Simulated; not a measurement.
Results of a calculation; reference values are marked as such.
All-electron atom: the berkelium ion Bk34+ in [Kr] 4d10 4f14 5s2 5p1 (the NIST ground configuration).

Level of theory: Dirac Kohn-Sham, LB94 model potential, spin-unpolarised, spherical densities, finite nucleus; open shells fill j = l - 1/2 first; Fermi nuclear charge, rms radius 5.82 fm (estimated from 0.836 A^(1/3) + 0.57 fm) (a radial shooting solver on a logarithmic mesh with Libxc functionals).

Energy parts (hartree):
kinetic: 40132.2351
electron-nucleus: -80413.1433
Hartree: 9108.6288
(The LB94 potential has no energy functional, so no total or exchange-correlation energy is given.)

Orbitals (lengths in bohr, moments of r in powers of bohr):
orbital  occ.  eigenvalue (hartree)  <1/r>  small-component weight
1s1/2       2             -4894.849  135.2                1.44e-01
2s1/2       2             -966.1761  34.64                3.44e-02
2p1/2       2             -936.7929  34.72                3.47e-02
2p3/2       4             -751.7245  24.29                2.87e-02
3s1/2       2             -276.9720  12.54                1.19e-02
3p1/2       2             -263.1543  12.48                1.19e-02
3p3/2       4             -219.8022  9.715                1.02e-02
3d3/2       4             -197.6963  9.624                1.01e-02
3d5/2       6             -189.1456  9.098                9.64e-03
4s1/2       2             -100.0870  5.417                4.48e-03
4p1/2       2             -93.67922  5.326                4.40e-03
4p3/2       4             -81.88368  4.373                3.71e-03
4d3/2       4             -71.60480  4.218                3.53e-03
4d5/2       6             -69.43897  4.034                3.37e-03
4f5/2       6             -55.96922  3.820                3.07e-03
4f7/2       8             -55.35764  3.752                3.00e-03
5s1/2       2             -48.93841  2.692                1.85e-03
5p1/2       1             -46.12259  2.618                1.79e-03
5p3/2       0             -42.20023  2.285                1.60e-03
5d3/2       0             -37.75966  2.169                1.48e-03
5d5/2       0             -37.02712  2.106                1.44e-03
6s1/2       0             -29.45780  1.628                1.02e-03

The highest occupied level is 5p1/2 at -1255.1 eV. The density falls to 0.001 e/bohr^3 at r = 1.24 bohr. For comparison, the ionisation energy in NIST's Atomic Spectra Database is 1240 eV (theoretical). In exact Kohn-Sham theory the highest level is minus the ionisation energy, but local and semilocal functionals leave it too shallow, through self-interaction and a potential that decays too fast; potentials with the right tail come closer. The electron density at the nucleus is 9.469e+06 e/bohr^3. Summed over all electrons, <r^2> = 5.056 bohr^2, which gives a Langevin (diamagnetic) susceptibility term of -4 x 10^-6 cm^3/mol.

Beside tabulated values, note that spin-unpolarised runs miss the spin-polarisation part of the exchange energy of open shells.

The calculation behind this took 0.19 s (wall time) on one thread (processor not recorded).
